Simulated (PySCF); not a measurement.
ClMg, charge +1, singlet, at a GFN2-xTB geometry (such geometries of metal compounds can be far from the true shape), atoms displaced at random by about 0.08 Å a coordinate.

PySCF was given this input:
```python
from pyscf import gto, scf

mol = gto.Mole()
mol.atom = '''
    Mg    0.01301037   -0.06621903   -1.11850853
    Cl    0.02309002   -0.12743049    0.89411056
'''
mol.basis = 'def2-svp'
mol.charge = 1
mol.verbose = 4
mol.build()

mf = scf.RHF(mol)
mf.kernel()
g = mf.nuc_grad_method()
grad = g.kernel()
```

Question: Estimate the HOMO-LUMO gap that HF/def2-SVP, gradient in PySCF returns for this input.

Answer: 10.05 eV

Question: Give the Mulliken (on the basis functions themselves) charges in atom order at the level HF/def2-SVP, gradient.

Answer: Mg1 1.29, Cl2 -0.29

Question: Estimate the total energy that HF/def2-SVP, gradient returns for this input.

Answer: -658.674642 Ha

Question: Predict the HOMO energy from HF/def2-SVP, gradient.

Answer: -17.27 eV
